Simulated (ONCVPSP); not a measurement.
**Scattering properties, ONCV potential for neptunium (Np)**

| Quantity | Value |
| --- | --- |
| Element | neptunium |
| Generator | ONCVPSP 4.0.1 |
| Type | optimised norm-conserving Vanderbilt (ONCV) |
| Functional | PBE |
| Relativity | fully relativistic |
| Frozen core | [Xe] 4f14 5d10 |
| Valence charge | 15 |
| Reference configuration | 5f4 6s2 6p6 6d1 7s2 |
| Partial waves | 6s+7s: rc 2.40 bohr, ncon 4, nbas 7, qcut 6.4 1/bohr, 2 projectors; 6p: rc 2.95 bohr, ncon 5, nbas 10, qcut 3.8 1/bohr, 2 projectors, debl 3.3 Ha; 6d: rc 2.60 bohr, ncon 4, nbas 7, qcut 4 1/bohr, 2 projectors, debl 1.2 Ha; 5f: rc 1.90 bohr, ncon 4, nbas 9, qcut 7.6 1/bohr, 3 projectors, debl 1.2 Ha |
| Local potential | polynomial inside 1.30 bohr (lpopt 5, dvloc0 2 Ha) |
| Core correction | Teter function fitted to the true core (icmod 2), fcfact 0.3 |

Open shells are filled in proportion to 2j + 1.

The phase is arctan(r·R′/R) of the radial function R(r), unwrapped; energies in Ha, scanned from -3 to 5 Ha. A pole is an energy at which the radial function vanishes at the test radius. The pseudo phase is shifted by a multiple of π to meet the all-electron one at the reference energy, and phase errors are pseudo minus all-electron; the curves can meet again beyond the range given. Levels narrower than the energy grid can be missing from the lists of poles.

```csv
channel,radius (bohr),reference energy (Ha),"poles, all-electron","poles, pseudo",unbroken range about the reference energy with phases within 0.05 rad,phase error 1 Ha above the reference energy (rad)
s,2.43,-0.16,"-1.66, 3.00","-1.66, 2.96",below 4.8,-0.001
p3/2,3.00,-0.80,"-0.66, 2.25","-0.66, 2.21, 2.30",below 0.3,-0.024
p1/2,3.00,-1.15,"-1.08, 1.76","-1.08, 1.75, 3.58",below 3.1,-0.011
d5/2,2.65,-0.08,0.83,"0.83, 3.59",below 2.2,-0.000
d3/2,2.65,-0.10,"0.72, 4.85","0.72, 3.80",below 2.2,-0.000
f7/2,1.93,-0.14,0.34,0.34,the whole range,+0.000
f5/2,1.93,-0.17,0.27,0.27,the whole range,+0.000
```

Note: ghosts flagged at negative energy: s at -93.4 eV; GHOST(+) flagged for p3/2 at 61.7 eV, p1/2 at 97.2 eV, d5/2 at 105.1 eV, d3/2 at 110.3 eV. A true bound ghost makes a file unfit for plane-wave use.

Phases in the s channel:

```tsv
E (Ha)	all-electron	pseudo
-2.98	1.286	1.286
-2.76	1.249	1.249
-2.54	1.185	1.185
-2.32	1.046	1.046
-2.10	0.456	0.456
-1.88	-1.220	-1.220
-1.66	-1.573	-1.573
-1.44	-1.690	-1.690
-1.22	-1.762	-1.762
-1.00	-1.824	-1.824
-0.78	-1.890	-1.890
-0.56	-1.972	-1.972
-0.34	-2.089	-2.089
-0.12	-2.277	-2.277
0.10	-2.615	-2.615
0.32	-3.180	-3.180
0.54	-3.758	-3.759
0.76	-4.109	-4.109
0.98	-4.301	-4.302
1.20	-4.417	-4.417
1.42	-4.492	-4.493
1.64	-4.546	-4.547
1.86	-4.587	-4.588
2.08	-4.620	-4.621
2.30	-4.647	-4.648
2.52	-4.670	-4.671
2.74	-4.690	-4.692
2.96	-4.709	-4.712
3.18	-4.727	-4.731
3.40	-4.745	-4.749
3.62	-4.763	-4.769
3.84	-4.782	-4.790
4.06	-4.803	-4.814
4.28	-4.827	-4.843
4.50	-4.855	-4.880
4.72	-4.891	-4.931
4.94	-4.939	-5.011
```

The phases are scanned on a grid, which can step over a narrow ghost, so a range of agreement may be shorter than given.

The ONCVPSP run behind this needed 11 s of wall time on one thread (processor not recorded).
